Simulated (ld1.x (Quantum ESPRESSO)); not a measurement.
**iridium: ultrasoft pseudisation with PBE, scalar-relativistic reference atom.**

Ir, ultrasoft, made with ld1.x (Quantum ESPRESSO) 7.5 (PBE, scalar-relativistic). Core [Kr] 4d10 4f14, reference 5s2 5p6 5d7 6s0 6p0 (charge +2). Waves: 5s (bound): rcut 1.50, rcutus 2.00 bohr; 6s (bound, empty): rcut 1.50, rcutus 2.00 bohr; 5p (bound): rcut 0.35, rcutus 0.50 bohr; 6p (bound, empty): rcut 0.35, rcutus 0.50 bohr; 5d (bound): rcut 1.80, rcutus 2.50 bohr; 5d channel at -1.45 Ry: rcut 1.80, rcutus 2.50 bohr. Local part: all-electron potential smoothed inside 1.25 bohr (lloc = -1). Core correction: a·sin(br)/r model core inside 0.35 bohr. Augmentation charge: PSQ, inside the norm-conserving radii.

Does the generator finish with these settings?

No. ld1.x (Quantum ESPRESSO) 7.5 stopped with "chargeps: negative rho": the pseudo-density turned negative during the self-consistent test, most likely because a state had been found with a wrong node count and its wave set to zero before. The 5p radius of 0.50 bohr lies inside the outermost node of the all-electron wave at 0.54 bohr. Before that it printed "Warning: n=2, l=1 expected 0 nodes, found 1".

The calculation behind this lasted 0.8 s of wall time on one thread (processor not recorded).
